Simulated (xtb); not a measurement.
Here is a job for xtb.
```
$ xtb mol.xyz --gfn 2 --uhf 3 --vipea --json

# file mol.xyz
1

Sb     0.00000000     0.00000000     0.00000000
```

### Question
What does this run give for the vertical ionisation energy (with the method's empirical shift), vertical electron affinity (with the method's empirical shift)?

### Answer

```
Quantity                                                           Value
--------------------------------------------------------------  --------
vertical ionisation energy (with the method's empirical shift)   7.73 eV
vertical electron affinity (with the method's empirical shift)  -1.72 eV
```

xtb's empirical shift was fitted for a GFN1-type Hamiltonian (IPEA-xTB), not for GFN2 as run here. The negative affinity has the wrong sign: the real antimony anion is bound.
